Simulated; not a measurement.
Lr67+, configuration [Kr].

Method: non-relativistic Kohn-Sham, TPSS, spin-polarised, spherical densities, point nucleus; meta-GGA in the generalised Kohn-Sham scheme; relativity is left out, which matters for an element this heavy; computed with a radial shooting solver on a logarithmic mesh with Libxc functionals.

Energy parts (hartree):
total: -29646.6258
kinetic: 29644.5402
electron-nucleus: -63787.3330
Hartree: 4846.5151
exchange-correlation: -350.3481

Orbitals (lengths in bohr, moments of r in powers of bohr):
| orbital | occ. | eigenvalue (hartree) | <r> |
|---|---|---|---|
| 1s | 2 | -4823.958 | 0.01467 |
| 2s | 2 | -981.5449 | 0.06103 |
| 2p | 6 | -957.9877 | 0.05140 |
| 3s | 2 | -361.6608 | 0.1478 |
| 3p | 6 | -350.4768 | 0.1395 |
| 3d | 10 | -330.2042 | 0.1202 |
| 4s | 2 | -182.2672 | 0.2823 |
| 4p | 6 | -177.0420 | 0.2768 |

The highest occupied level is 4p at -4817.6 eV. Summed over all electrons, <r^2> = 1.078 bohr^2, which gives a Langevin (diamagnetic) susceptibility term of -0.854 x 10^-6 cm^3/mol. For comparison, the ionisation energy in NIST's Atomic Spectra Database is 4990 eV (theoretical). In exact Kohn-Sham theory the highest level is minus the ionisation energy, but local and semilocal functionals leave it too shallow, through self-interaction and a potential that decays too fast; potentials with the right tail come closer.

Cost: the calculation behind this took 0.14 s on one thread (processor not recorded).
